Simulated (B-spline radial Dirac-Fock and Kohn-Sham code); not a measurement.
# Relativistic shifts of the levels of Md²⁴⁺

System: mendelevium as Md²⁴⁺ in the configuration 1s2 2s2 2p6 3s2 3p6 3d10 4s2 4p6 4d10 4f14 5s2 5p6 5d9.

Both columns are ΔSCF binding energies of the configuration average from a radial finite-basis atomic code: non-relativistic Hartree-Fock with a point nucleus, and Dirac-Fock with a finite nucleus and the Coulomb interaction alone, averaged over the two j levels with weights 2j+1.

```csv
shell,Hartree-Fock (eV),Dirac-Fock (eV),shift (eV),shift (%)
1s,123219.7,147172.6,+23952.93,+19.44
2s,22433.1,29171.8,+6738.67,+30.04
2p,21762.8,24111.2,+2348.45,+10.79
3s,6337.7,8102.9,+1765.19,+27.85
3p,6004.7,6689.4,+684.72,+11.40
4s,2142.1,2648.5,+506.47,+23.64
4p,1982.0,2174.2,+192.23,+9.70
4f,1268.0,1214.3,-53.70,-4.23
5s,904.9,1053.8,+148.92,+16.46
5p,832.8,887.4,+54.63,+6.56
5d,702.1,699.5,-2.65,-0.38
```

Relativity binds 1s, 2s, 2p, 3s, 3p, 4s, 4p, 5s, 5p more strongly, among those listed most of all 2s in relative terms, and 4f, 5d more weakly, because the contracted s and p shells screen the nucleus better.

Values without a named source are computed, but for edge energies of neutral atoms, which are taken from tables.
